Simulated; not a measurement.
Values are calculated unless marked as measured or tabulated.
Coulomb parameter of the 6d shell of neutral meitnerium in the model configuration [Rn] 5f14 6d5.5 7s2 7p1.5, as a second difference U = [E(n + 0.5) + E(n - 0.5) - 2 E(n)] / (0.5)^2 with all orbitals relaxed. "Bare": the charge of the atom changes with n. "Screened": the 7p shell takes up the change at fixed total charge, which measures U(6d,6d) + U(7p,7p) - 2 U(6d,7p). Level of theory: scalar-relativistic Kohn-Sham, PBE, spin-unpolarised, spherical densities, finite nucleus; Fermi nuclear charge, rms radius 6.02 fm (estimated from 0.836 A^(1/3) + 0.57 fm) (a radial shooting solver on a logarithmic mesh with Libxc functionals).

case	configuration	E - E(n) (eV)
start	[Rn] 5f14 6d5.5 7s2 7p1.5	0.000
bare +0.5	[Rn] 5f14 6d6 7s2 7p1.5	-4.167
bare -0.5	[Rn] 5f14 6d5 7s2 7p1.5	6.272
screened +0.5	[Rn] 5f14 6d6 7s2 7p1	-3.597
screened -0.5	[Rn] 5f14 6d5 7s2 7p2	4.059

U(bare) = 8.418 eV, U(screened by 7p) = 1.848 eV, against the Slater integral F0(6d,6d) = 13.226 eV with frozen orbitals. The step up makes a negative ion, whose loosely bound charge lowers the bare value.

Run times: 5 timed runs behind this took 0.21 to 0.26 s of wall time each (median 0.22 s), on one thread (processor not recorded).
